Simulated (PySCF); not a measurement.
PySCF input (M06-2X/def2-TZVPD):

```python
from pyscf import gto, scf, dft

mol = gto.M(
    atom='''
    Se   -2.02325987   -0.96109939   -0.25137356
    Se    0.08128135   -1.00791912    0.42278854
    I     1.24579755    1.26314396   -0.10996433
    ''',
    basis='def2-tzvpd',
    ecp='def2-tzvp',
    charge=0,
    spin=1,
    verbose=4,
)

mf = dft.UKS(mol, xc='m062x').density_fit(auxbasis='def2-universal-jkfit')
mf.grids.level = 4
mf.conv_tol = 1e-9
mf.max_cycle = 100
mf.max_memory = 1500
mf.kernel()
if not mf.converged:
    mf = mf.newton()
    mf.kernel(mf.make_rdm1())
for _ in range(2):
    mo, _, stable, _ = mf.stability(return_status=True)
    if stable:
        break
    mf.kernel(mf.make_rdm1(mo, mf.mo_occ))
mf.analyze()
```

Output:

```
ECP def2-tzvp not found for  Se
PySCF version 2.14.0

[INPUT] verbose = 4
[INPUT] num. atoms = 3
[INPUT] num. electrons = 93
[INPUT] charge = 0
[INPUT] spin (= nelec alpha-beta = 2S) = 1
[INPUT] symmetry False subgroup None
[INPUT] Mole.unit = angstrom
[INPUT] Symbol           X                Y                Z      unit          X                Y                Z       unit  Magmom
[INPUT]  1 Se    -2.023259870000  -0.961099390000  -0.251373560000 AA   -3.823407033123  -1.816214625587  -0.475027183357 Bohr   0.0
[INPUT]  2 Se     0.081281350000  -1.007919120000   0.422788540000 AA    0.153599490535  -1.904691092513   0.798954549205 Bohr   0.0
[INPUT]  3 I      1.245797550000   1.263143960000  -0.109964330000 AA    2.354216176154   2.386996140299  -0.207802467171 Bohr   0.0

nuclear repulsion = 562.959387039278
number of shells = 57
number of NR pGTOs = 328
number of NR cGTOs = 173
basis = def2-tzvpd
ecp = def2-tzvp

******** <class 'pyscf.df.df_jk.DFUKS'> ********
method = DFUKS
initial guess = minao
damping factor = 0
level_shift factor = 0
DIIS = <class 'pyscf.scf.diis.CDIIS'>
diis_start_cycle = 1
diis_space = 8
diis_damp = 0
SCF conv_tol = 1e-09
SCF conv_tol_grad = None
SCF max_cycles = 100
direct_scf = False
number electrons alpha = 47  beta = 46
XC library pyscf.dft.libxc version 7.1.2
    S. Lehtola, C. Steigemann, M. J. T. Oliveira, and M. A. L. Marques,  SoftwareX 7, 1–5 (2018)
XC functionals = m062x
    Y. Zhao and D. G. Truhlar,  Theor. Chem. Acc. 120, 215 (2008)
    Y. Zhao and D. G. Truhlar,  Theor. Chem. Acc. 120, 215 (2008)
radial grids:
    Treutler-Ahlrichs [JCP 102, 346 (1995); DOI:10.1063/1.469408] (M4) radial grids

becke partition: Becke, JCP 88, 2547 (1988); DOI:10.1063/1.454033
pruning grids: <function nwchem_prune>
grids dens level: 4
symmetrized grids: False
atomic radii adjust function: <function treutler_atomic_radii_adjust>
small_rho_cutoff = 0
Set gradient conv threshold to 3.16228e-05
tot grids = 91960
******** <class 'pyscf.df.df.DF'> ********
auxbasis = def2-universal-jkfit
init E= -5056.80405548779
  alpha nocc = 47  HOMO = -0.456049442996495  LUMO = -0.450903147465255
  beta  nocc = 46  HOMO = -0.610978571196437  LUMO = -0.456049442996489

WARN: HOMO -0.456049442996495 >= LUMO -0.456049442996489

[...]
  beta  nocc = 46  HOMO = -0.304275175649976  LUMO = -0.122885003440245
  HOMO = -0.287739071571  LUMO = -0.12288500344  gap/eV = 4.48591
Extra cycle  E= -5100.81093487455  delta_E= -1.3e-10  |g|= 6.46e-06  |ddm|= 2.48e-05
converged SCF energy = -5100.81093487455  <S^2> = 0.75876638  2S+1 = 2.0087473
uhf_internal: lowest eigs of H = [0.07243092 0.11682269 0.12529872]
<class 'pyscf.df.df_jk.DFUKS'> wavefunction is stable in the internal stability analysis
**** SCF Summaries ****
Total Energy =                       -5100.810934874552004
Nuclear Repulsion Energy =             562.959387039277658
One-electron Energy =                -8328.206149985246157
Two-electron Energy =                 2664.435828071416381
Two-electron Coulomb Energy =         2861.032923593492796
DFT Exchange-Correlation Energy =     -196.597095522076245
HOMO-LUMO gap [eV] =                     4.485907684875777
**** MO energy ****
                             alpha | beta                alpha | beta
MO #1   energy= -456.401673201209  | -456.400485055778  occ= 1 | 1
MO #2   energy= -456.365117703376  | -456.362653114593  occ= 1 | 1
MO #3   energy= -58.9661180906299  | -58.9656866344858  occ= 1 | 1
MO #4   energy= -58.9307824604912  | -58.9297864282333  occ= 1 | 1
MO #5   energy= -53.0218769977491  | -53.0216368407362  occ= 1 | 1
MO #6   energy= -53.020687946871   | -53.0205828126778  occ= 1 | 1
MO #7   energy= -53.0205951461842  | -53.0183983706446  occ= 1 | 1
MO #8   energy= -52.9875865162152  | -52.9855447590183  occ= 1 | 1
MO #9   energy= -52.985966268069   | -52.9833540268954  occ= 1 | 1
MO #10  energy= -52.9839634407753  | -52.9829861709253  occ= 1 | 1
MO #11  energy= -8.20202584963641  | -8.20062719588939  occ= 1 | 1
MO #12  energy= -8.16638766323182  | -8.16354682118841  occ= 1 | 1
MO #13  energy= -7.11812588896277  | -7.1181531083803   occ= 1 | 1
MO #14  energy= -6.13994509405518  | -6.13944511941101  occ= 1 | 1
MO #15  energy= -6.13574875449495  | -6.13555170551296  occ= 1 | 1
MO #16  energy= -6.13343432846715  | -6.1286414429853   occ= 1 | 1
MO #17  energy= -6.10536660632823  | -6.1025554627607   occ= 1 | 1
MO #18  energy= -6.10312673966413  | -6.09589531569791  occ= 1 | 1
MO #19  energy= -6.09492365097333  | -6.09387175877166  occ= 1 | 1
MO #20  energy= -5.11183917936527  | -5.11225915622994  occ= 1 | 1
MO #21  energy= -5.10081834484809  | -5.10082471059809  occ= 1 | 1
MO #22  energy= -5.10073334865678  | -5.1003966292872   occ= 1 | 1
MO #23  energy= -2.41060782793783  | -2.41041208880242  occ= 1 | 1
MO #24  energy= -2.40994161782671  | -2.40984790670438  occ= 1 | 1
MO #25  energy= -2.40591938987021  | -2.40405990490912  occ= 1 | 1
MO #26  energy= -2.40218536504495  | -2.40043428282876  occ= 1 | 1
MO #27  energy= -2.40200693778697  | -2.39963826315396  occ= 1 | 1
MO #28  energy= -2.37593923526724  | -2.37321969771632  occ= 1 | 1
MO #29  energy= -2.37540466279391  | -2.37221280652108  occ= 1 | 1
MO #30  energy= -2.36807177031052  | -2.36786974925364  occ= 1 | 1
MO #31  energy= -2.3676509496056   | -2.36394376383421  occ= 1 | 1
MO #32  energy= -2.36545836190844  | -2.36365218938204  occ= 1 | 1
MO #33  energy= -2.07938348991522  | -2.0797662552679   occ= 1 | 1
MO #34  energy= -2.07554825012523  | -2.07596168236721  occ= 1 | 1
MO #35  energy= -2.07544310304059  | -2.0755694227622   occ= 1 | 1
MO #36  energy= -2.0662477982126   | -2.06592394574356  occ= 1 | 1
MO #37  energy= -2.06624358767318  | -2.06592181892086  occ= 1 | 1
MO #38  energy= -0.880277446535065 | -0.863428076857517 occ= 1 | 1
MO #39  energy= -0.788817427923297 | -0.781601814514747 occ= 1 | 1
MO #40  energy= -0.696262838232728 | -0.665267451270645 occ= 1 | 1
MO #41  energy= -0.447647320502069 | -0.439939525709978 occ= 1 | 1
MO #42  energy= -0.420632192673416 | -0.412461013862037 occ= 1 | 1
MO #43  energy= -0.416726825406952 | -0.380682579523303 occ= 1 | 1
MO #44  energy= -0.342601804208734 | -0.331270763123345 occ= 1 | 1
MO #45  energy= -0.332431662256138 | -0.317840616135544 occ= 1 | 1
MO #46  energy= -0.315125922680123 | -0.304275175649976 occ= 1 | 1
MO #47  energy= -0.287739071571089 | -0.122885003440245 occ= 1 | 0
MO #48  energy= -0.0965223728850737 | -0.0933238498210208 occ= 0 | 0
MO #49  energy= -0.0251108989860635 | -0.0197733419604089 occ= 0 | 0
MO #50  energy= 0.0152281527261347 | 0.0140420489879239 occ= 0 | 0
MO #51  energy= 0.0199947748900906 | 0.0191594155480015 occ= 0 | 0
MO #52  energy= 0.0219617775852009 | 0.0232915464477437 occ= 0 | 0
MO #53  energy= 0.0234098408972462 | 0.0237054484759235 occ= 0 | 0
MO #54  energy= 0.0371617796468509 | 0.0373594051151945 occ= 0 | 0
MO #55  energy= 0.040951261983491  | 0.0419153707867848 occ= 0 | 0
MO #56  energy= 0.0423794608911656 | 0.0420842195700182 occ= 0 | 0
MO #57  energy= 0.049574113805511  | 0.0495438555268118 occ= 0 | 0
MO #58  energy= 0.0514499242917782 | 0.0523071026597921 occ= 0 | 0
MO #59  energy= 0.0628040901624475 | 0.0627482307040509 occ= 0 | 0
MO #60  energy= 0.0988218677162538 | 0.0974340600989157 occ= 0 | 0
MO #61  energy= 0.105543248608148  | 0.104766841155742  occ= 0 | 0
MO #62  energy= 0.114196495898637  | 0.113604673474025  occ= 0 | 0
MO #63  energy= 0.130605721176002  | 0.125731692380497  occ= 0 | 0
MO #64  energy= 0.133287208953037  | 0.129828626669686  occ= 0 | 0
MO #65  energy= 0.15323616557728   | 0.153838633852082  occ= 0 | 0
MO #66  energy= 0.159214500790629  | 0.157403592204173  occ= 0 | 0
MO #67  energy= 0.163007605208113  | 0.15974861047032   occ= 0 | 0
MO #68  energy= 0.166296871884271  | 0.163107860050119  occ= 0 | 0
MO #69  energy= 0.17437877690528   | 0.171909275518715  occ= 0 | 0
MO #70  energy= 0.183619132206302  | 0.182185686182496  occ= 0 | 0
MO #71  energy= 0.194691351596399  | 0.192493523774486  occ= 0 | 0
MO #72  energy= 0.201724680096832  | 0.195519846553229  occ= 0 | 0
MO #73  energy= 0.208808269255116  | 0.207099628695561  occ= 0 | 0
MO #74  energy= 0.214702428789677  | 0.214170531558625  occ= 0 | 0
MO #75  energy= 0.223401098261973  | 0.216277467091417  occ= 0 | 0
MO #76  energy= 0.24103038242832   | 0.239899185960411  occ= 0 | 0
MO #77  energy= 0.278754446284372  | 0.278974522318691  occ= 0 | 0
MO #78  energy= 0.303649484805318  | 0.30130390301394   occ= 0 | 0
MO #79  energy= 0.315227216058127  | 0.315445773901525  occ= 0 | 0
MO #80  energy= 0.318602642958435  | 0.320434013662587  occ= 0 | 0
MO #81  energy= 0.350281273659755  | 0.348036833625993  occ= 0 | 0
MO #82  energy= 0.351509056614887  | 0.353479442039072  occ= 0 | 0
MO #83  energy= 0.361129653792866  | 0.36461773154499   occ= 0 | 0
MO #84  energy= 0.373846651539634  | 0.372185777139718  occ= 0 | 0
MO #85  energy= 0.374375836062876  | 0.374325673801396  occ= 0 | 0
MO #86  energy= 0.392634220138561  | 0.393353761498185  occ= 0 | 0
MO #87  energy= 0.398089482788047  | 0.399590438596894  occ= 0 | 0
MO #88  energy= 0.415353799765078  | 0.420323857903806  occ= 0 | 0
MO #89  energy= 0.423031460834509  | 0.428505349538498  occ= 0 | 0
MO #90  energy= 0.431995621125101  | 0.431202469482753  occ= 0 | 0
MO #91  energy= 0.437388911943913  | 0.438406811026581  occ= 0 | 0
MO #92  energy= 0.448610443078462  | 0.449919930551144  occ= 0 | 0
MO #93  energy= 0.476704835581665  | 0.479064451283778  occ= 0 | 0
MO #94  energy= 0.484745165147751  | 0.484026508722983  occ= 0 | 0
MO #95  energy= 0.493591198978427  | 0.497440178030428  occ= 0 | 0
MO #96  energy= 0.519520412012712  | 0.518455663536478  occ= 0 | 0
MO #97  energy= 0.525883436355132  | 0.529197803457557  occ= 0 | 0
MO #98  energy= 0.548279260835076  | 0.55683238898515   occ= 0 | 0
MO #99  energy= 0.583165445424082  | 0.585658575571837  occ= 0 | 0
MO #100 energy= 0.614857694548271  | 0.617467838386158  occ= 0 | 0
MO #101 energy= 0.712023018283822  | 0.718676282010687  occ= 0 | 0
MO #102 energy= 0.82407768875427   | 0.836062684511478  occ= 0 | 0
MO #103 energy= 0.916314478187209  | 0.917196213859384  occ= 0 | 0
MO #104 energy= 0.922824824968593  | 0.923723111688263  occ= 0 | 0
[...]
```
